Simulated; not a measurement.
`[CH3][GeH]([F])[Cl]` + `CC(C)(C)N` → `[CH3][GeH]([F])[NH]C(C)(C)C` + HCl  (ligand exchange at a Ge–Cl bond)

Isolated molecules relaxed with PBE0-D4/def2-TZVP; ΔE leaves out vibrations. CCSD(T)/CBS is the MP2 limit (def2-TZVPP, def2-QZVPP) plus CCSD(T) − MP2 in def2-TZVPP, frozen cores. This one scheme is used for every species. DFT in def2-TZVPP. For Ge outer-core shells are correlated without core-valence functions, which leaves a few kJ/mol of doubt a bond. Scalar relativity is left out up to krypton. One conformer a species, not always the lowest.

`[CH3][GeH]([F])[Cl]`:

Cartesian coordinates in Å:
```
C -0.916 -0.290 -0.488
Ge 0.775 0.271 0.244
F 1.724 -1.155 0.525
Cl 0.477 1.155 2.173
H -1.563 0.575 -0.636
H -0.756 -0.791 -1.443
H -1.393 -0.980 0.208
H 1.653 1.215 -0.582
```

`CC(C)(C)N`:

```xyz
16

C     1.439   -0.289   -0.359
C    -0.043   -0.032   -0.121
C    -0.329    1.462   -0.190
C    -0.448   -0.573    1.251
N    -0.780   -0.671   -1.213
H     1.738    0.095   -1.336
H     1.656   -1.361   -0.335
H     2.048    0.192    0.410
H    -1.395    1.661   -0.043
H    -0.042    1.858   -1.166
H     0.221    2.002    0.584
H    -1.514   -0.406    1.432
H     0.109   -0.088    2.058
H    -0.259   -1.649    1.312
H    -1.777   -0.531   -1.087
H    -0.624   -1.673   -1.197
```

`[CH3][GeH]([F])[NH]C(C)(C)C`:

Z-matrix (Å, degrees):
```
C
Ge 1 1.934
H 1 1.091 2 109.9
H 1 1.090 2 109.8 3 -119.3
H 1 1.091 2 110.5 3 120.5
N 2 1.813 1 108.9 3 -56.6
F 2 1.762 1 106.3 3 62.3
H 2 1.534 1 116.0 3 176.6
C 6 1.465 2 125.9 1 169.1
H 6 1.012 2 112.7 1 27.4
C 9 1.529 6 110.8 2 -81.7
C 9 1.526 6 107.8 2 158.1
C 9 1.522 6 109.3 2 39.1
H 11 1.092 9 110.4 6 59.9
H 11 1.094 9 111.2 6 -179.3
H 11 1.094 9 110.5 6 -59.6
H 12 1.092 9 110.5 6 -60.1
H 12 1.093 9 111.0 6 179.1
H 12 1.094 9 110.6 6 59.6
H 13 1.092 9 110.9 6 56.0
H 13 1.092 9 110.0 6 175.9
H 13 1.094 9 111.4 6 -65.1
```

HCl:

Cartesian coordinates in Å:
```
Cl -0.140 -0.582 0.226
H 0.140 0.582 -0.226
```

```tsv
level	ΔE (kJ/mol)
PBE-D4	62.6
BLYP-D4	58.8
```

Q: What does CCSD(T)/CBS give? (Estimate.)

A: The calculation gave: +54.1 kJ/mol. The listed levels differ from it by 8.5, 4.7 kJ/mol.

Largest T1 diagnostic among the species: 0.011.

The D4 term adds −13.3 kJ/mol with B3LYP and −8.1 kJ/mol with PBE0; it sums over pairs of atoms, weighted by their polarisabilities, and B3LYP, whose exchange is more repulsive, gets the larger term. Leaving LDA and LC-ωPBE aside and taking each functional with its dispersion term where it has one, the values, not all of them listed here, spread over 9.4 kJ/mol, from CAM-B3LYP-D4 to B97M-V. LDA lies −16.7 kJ/mol from PBE without D4. At CCSD(T), def2-SVP lies −6.4 kJ/mol from the extrapolated value and def2-TZVPP −2.1 kJ/mol.

B3LYP here is the variant with VWN-RPA as its local correlation; programs differ in this.

CCSD(T)/CBS has its own doubt, a few kJ/mol and more with outer-core shells, so smaller differences from it don't rank the levels.

Wall-clock times of runs on species here (2 to 22 atoms): CCSD(T)/def2-QZVPP single point, 0.95 s on 2 threads; PBE0-D4/def2-TZVPP single point (4 runs), 0.2 to 6.5 s each on 2 to 6 threads, plus one NVIDIA H100 GPU for one of the runs; CCSD(T)/def2-SVP single point (4 runs), 0.1 to 10 s each on 2 to 6 threads, plus one NVIDIA H100 GPU for one of the runs; LC-wPBE/def2-TZVPP single point, 4.8 s on one NVIDIA H100 GPU, with 6 threads; MP2/def2-QZVPP single point (3 runs), 7 to 42 s each on 4 to 6 threads, plus one NVIDIA H100 GPU for one of the runs; PBE0-D4/def2-TZVP vibrational analysis (3 runs), 1.5 s to 5.1 min each on 2 to 4 threads. The processor wasn't recorded. Some GPUs were shared, so the times are rough. The program was a development build.
